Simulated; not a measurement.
Consider the β-hydride elimination: `C[O][SnH]([Cl])[S]C` → `C[S][SnH2][Cl]` + `C=O`.

Isolated molecules relaxed with PBE0-D4/def2-TZVP; ΔE leaves out vibrations. CCSD(T)/CBS is the MP2 limit (def2-TZVPP, def2-QZVPP) plus CCSD(T) − MP2 in def2-TZVPP, frozen cores. This one scheme is used for every species. Functionals use def2-TZVPP. Elements past krypton have def2 core potentials. For Sn outer-core shells are correlated without core-valence functions, which leaves a few kJ/mol of doubt a bond. Each species was taken in one conformer, which may not be the lowest.

```tsv
level	ΔE (kcal/mol)	difference from CCSD(T)/CBS
r2SCAN-D4	32.9	0.1
PBE	28.9	-3.9
MP2/def2-TZVPP	32.5	-0.3
SCS-MP2/def2-TZVPP	29.6	-3.2
CCSD/def2-TZVPP	29.1	-3.7
CCSD(T)/def2-TZVPP	29.9	-2.9
MP2/def2-QZVPP	34.3	1.5
HF/CBS(def2)	23.5	-9.3
MP2/CBS(def2)	35.5	2.7
CCSD/CBS(def2)	32.1	-0.7
CCSD(T)/CBS	32.8	0
```

Largest T1 diagnostic among the species: 0.015.

The D4 term adds +3.7 kcal/mol with B3LYP and +2.1 kcal/mol with PBE0; it sums over pairs of atoms, weighted by their polarisabilities, and B3LYP, whose exchange is more repulsive, gets the larger term. From PBE to PBE0 (25 % exact exchange), in def2-TZVPP and without D4, ΔE moves by +1.6 kcal/mol.

B3LYP here is the variant with VWN-RPA as its local correlation; programs differ in this.

CCSD(T)/CBS has its own doubt, a few kJ/mol and more with outer-core shells, so smaller differences from it don't rank the levels.

Wall times of runs on species here (4 to 13 atoms): PBE0-D4/def2-TZVPP single point (3 runs), 0.35 to 6 s each on 2 threads, plus one NVIDIA H100 GPU for one of the runs; PBE0-D4/def2-TZVP vibrational analysis (2 runs), 4 s to 5.9 min each on 2 threads. The processor was AMD EPYC 7R13 (where recorded). Some hosts and some GPUs were shared with other jobs. The program was a development build.
